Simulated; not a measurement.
Consider the substitution at a C–C bond: `CC1CCN1` + `N[CH2][SnH3]` → `CN[CH2][SnH3]` + `C1CNC1`.

Calculated with an electronic-structure code (gas phase, PBE0-D4/def2-TZVP geometries, no zero-point term in ΔE). CBS: MP2 limit from def2 TZ/QZ plus the TZ coupled-cluster correction, frozen cores. Functionals use def2-TZVPP. B3LYP here is the variant with VWN-RPA as its local correlation; programs differ in this. def2 core potentials past Kr. For Sn outer-core shells are correlated without core-valence functions, which leaves a few kJ/mol of doubt a bond. Each species was taken in one conformer, which may not be the lowest.

```json
{"level": "r2SCAN-D4", "ΔE (kJ/mol)": "37.0", "difference from CCSD(T)/CBS": "-1.3"}
{"level": "PBE0-D4", "ΔE (kJ/mol)": "36.1", "difference from CCSD(T)/CBS": "-2.2"}
{"level": "ωB97X-V", "ΔE (kJ/mol)": "36.0", "difference from CCSD(T)/CBS": "-2.3"}
{"level": "ωB97M-V", "ΔE (kJ/mol)": "37.8", "difference from CCSD(T)/CBS": "-0.5"}
{"level": "B2PLYP", "ΔE (kJ/mol)": "34.5", "difference from CCSD(T)/CBS": "-3.8"}
{"level": "PBE", "ΔE (kJ/mol)": "33.5", "difference from CCSD(T)/CBS": "-4.8"}
{"level": "r2SCAN", "ΔE (kJ/mol)": "36.7", "difference from CCSD(T)/CBS": "-1.6"}
{"level": "B3LYP", "ΔE (kJ/mol)": "32.3", "difference from CCSD(T)/CBS": "-6.0"}
{"level": "HF/def2-TZVPP", "ΔE (kJ/mol)": "32.1", "difference from CCSD(T)/CBS": "-6.2"}
{"level": "CCSD/def2-TZVPP", "ΔE (kJ/mol)": "36.7", "difference from CCSD(T)/CBS": "-1.6"}
{"level": "CCSD(T)/def2-TZVPP", "ΔE (kJ/mol)": "37.0", "difference from CCSD(T)/CBS": "-1.3"}
{"level": "HF/def2-QZVPP", "ΔE (kJ/mol)": "32.0", "difference from CCSD(T)/CBS": "-6.3"}
{"level": "MP2/def2-QZVPP", "ΔE (kJ/mol)": "39.3", "difference from CCSD(T)/CBS": "1.0"}
{"level": "SCS-MP2/def2-QZVPP", "ΔE (kJ/mol)": "36.9", "difference from CCSD(T)/CBS": "-1.4"}
{"level": "MP2/CBS(def2)", "ΔE (kJ/mol)": "39.9", "difference from CCSD(T)/CBS": "1.6"}
{"level": "CCSD/CBS(def2)", "ΔE (kJ/mol)": "37.9", "difference from CCSD(T)/CBS": "-0.4"}
{"level": "CCSD(T)/CBS", "ΔE (kJ/mol)": "38.3", "difference from CCSD(T)/CBS": "0"}
```

Largest T1 diagnostic among the species: 0.012.

In def2-TZVPP, CCSD(T) changes the Hartree–Fock value by +5.0 kJ/mol (the triples alone add +0.4 kJ/mol) and MP2 changes it by +6.5 kJ/mol.

CCSD(T)/CBS has its own doubt, a few kJ/mol and more with outer-core shells, so smaller differences from it don't rank the levels.

Wall times of runs on species here (10 to 14 atoms): PBE0-D4/def2-TZVPP single point (4 runs), 1.7 to 3.4 s each; B97M-V/def2-TZVPP single point (2 runs), 7 to 9 s each; wB97X-V/def2-TZVPP single point (4 runs), 5.5 to 9.5 s each; PBE0-D4/def2-TZVP relaxation (4 runs), 17 to 34 s each; MP2/def2-QZVPP single point (4 runs), 16 to 30 s each; CCSD(T)/def2-TZVPP single point (4 runs), 23 s to 5.4 min each. They ran on 2 to 4 threads of Arm Neoverse V1 or Arm Neoverse V2. The hosts were shared, so the times are rough. The program was a development build.
